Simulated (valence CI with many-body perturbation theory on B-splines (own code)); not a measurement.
Bh3+: one-electron terms

Method: relativistic CI+MBPT: four valence electrons over a frozen Dirac-Fock core [Rn] 5f14, radial functions for each j: 9 s, 9 p, 10 d, 8 f, 5 g, 3 h, 1 i, with the one-electron correlation potential Σ1 (screened to all orders), the two-electron term Σ2, the three-electron term Σ3, Breit, model QED; selected single and double excitations, second order for the rest, scaled by the run's own slope (own B-spline code, finite nucleus).

No measured levels were compared; by estimate terms of the open shell hold to 2 to 4 % of their energy, and close levels can change places; different configurations can be misplaced against each other by 1,000 to 8,000 cm⁻¹. Core correlation moves these levels by up to 16000 cm⁻¹, and in measured spectra 5 to 20 % of such shifts remained as error; rates that hang on mixing are uncertain with them. Among the levels kept, up to 290 cm⁻¹ of a level comes from second order outside the variational space, and about a tenth of that is noise between levels of different J, which matters for small intervals.

These are the spectroscopic orbitals of the CI (the correlating ones are not listed), shaped by the core and the other valence electrons. h is the expectation value of the core's Dirac-Fock operator, without the valence repulsion; Σ1 is computed up to l = 3 at one energy for each symmetry, that of its lowest orbital but kept below the first core excitation, so for empty shells it is not the orbital's own correlation shift; Breit and QED include the response of the core.

```tsv
Orbital	h (hartree)	Σ1 (cm⁻¹)	Breit (cm⁻¹)	QED (cm⁻¹)	⟨r⟩ (bohr)
7s1/2	-2.4115	-10060	326	378	2.517
8s1/2	-1.2898	-2156	93.6	103	4.997
9s1/2	-0.81863	-938	44.6	49.5	8.080
7p1/2	-2.0428	-7852	419	36.5	2.907
8p1/2	-1.133	-1952	133	11.6	5.626
9p1/2	-0.73874	-919	66.3	6.0	8.876
7p3/2	-1.7995	-4812	112	33.3	3.365
8p3/2	-1.032	-1391	40.0	11.9	6.217
9p3/2	-0.68862	-705	28.1	6.6	9.492
6d3/2	-2.6747	-13355	181	-137	1.849
7d3/2	-1.3048	-1858	45.1	-18.0	4.597
8d3/2	-0.81626	-792	22.5	-8.0	7.824
6d5/2	-2.5868	-11068	-7.6	-87.7	1.940
7d5/2	-1.2741	-1684	11.3	-11.1	4.726
8d5/2	-0.80142	-734	7.4	-4.9	7.979
6f5/2	-1.2956	-2832	-13.3	-8.1	4.222
7f5/2	-0.8176	-1376	-8.2	-5.1	7.559
6f7/2	-1.2921	-2657	-22.4	-7.0	4.234
7f7/2	-0.81465	-1267	-13.8	-4.4	7.583
5g7/2	-0.80783		-0.4	-0.1	6.788
5g9/2	-0.80824		-0.4	-0.1	6.783
```

Among the shells of the start configuration 6d4, Σ1 is largest in size for 6d3/2, where it is 2.3 % of h.

Lowest root of each symmetry, sizes in configuration state functions:

```
J  Parity  Roots  Reference  Variational  Second order  Change by selected CI (cm⁻¹)  Change by second order (cm⁻¹)
0    even      7         37        25246        467483                         -6072                            -17
1    even     10         75        31975       1210746                         -5503                            -40
2    even     16        109        31498       1650424                         -5887                           -102
3    even     13         93        29558       2153129                         -5783                           -143
4    even     12         76        29648       2043715                         -6674                           -157
5    even      6         39        29425       1993002                         -6400                           -111
6    even      3         19        27470       1593031                         -7978                            -81
2     odd      2         51        27971       1074674                         -5848                            -47
```

Timing: the run behind this took 6.6 min of wall time on one thread of Intel Xeon at 2.3 GHz. The host was shared with other jobs, which can slow a run.
